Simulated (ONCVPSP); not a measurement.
lanthanum (La): ONCV pseudisation with BLYP, scalar-relativistic reference atom.

La, optimised norm-conserving Vanderbilt (ONCV), made with ONCVPSP 4.0.1 (BLYP, scalar-relativistic). Core [Kr] 4d10, reference 5s2 5p6 5d1 6s2. Waves: 5s+6s: rc 2.35 bohr, ncon 5, nbas 9, qcut 4.1 1/bohr, 2 projectors; 5p: rc 2.60 bohr, ncon 4, nbas 7, qcut 6.1 1/bohr, 2 projectors, debl 0.5 Ha; 5d: rc 4.00 bohr, ncon 4, nbas 7, qcut 3.3 1/bohr, 2 projectors, debl 2 Ha; f scattering state at 0.11 Ha: rc 3.30 bohr, ncon 3, nbas 7, qcut 3.3 1/bohr, 1 projector. Local part: polynomial inside 2.20 bohr (lpopt 5, dvloc0 6 Ha). Core correction: Teter function, fcfact 1.5, rcfact 1.35.

In the p channel the program set the typed energies aside and used -0.814, 0.250 Ha. In the f channel the program set the typed energies aside and used -0.151 Ha.

All-electron outer shells of the reference configuration (BLYP, scalar-relativistic, ld1.x):

| shell | level (eV) | outermost node (bohr) | outermost maximum (bohr) |
| --- | --- | --- | --- |
| 5s | -38.70 | 0.77 | 1.41 |
| 5p | -22.14 | 0.83 | 1.58 |
| 6s | -3.52 | 1.86 | 3.79 |
| 5d | -2.90 | 0.95 | 2.24 |

Task: Estimate the cutoffs (Ha) at which the residual kinetic energy of the hardest occupied pseudo-wave falls to 1 and 0.1 mHa per electron.

Result: 9.0 Ha and 36 Ha. The cutoffs count occupied waves only; projector 1 of the f channel, the hardest unoccupied one, needs 28 Ha at the loose tolerance.

Task: What does a ghost test show?

Result: No bound ghost flagged; no localised positive-energy state flagged.

Task: Tests: 5s2 5p6 5d1 6s1; 5s2 5p6 5d1 6s0; 5s2 5p6 5d0 6s0; 4f1 5s2 5p6 5d0 6s1. Which has the largest error in its energy relative to the reference configuration, and how large is it?

Result: 4f1 5s2 5p6 5d0 6s1, with +1728 meV (all-electron minus pseudo) on +6.20 eV.

The ONCVPSP run behind this took 10 s on one thread (processor not recorded).
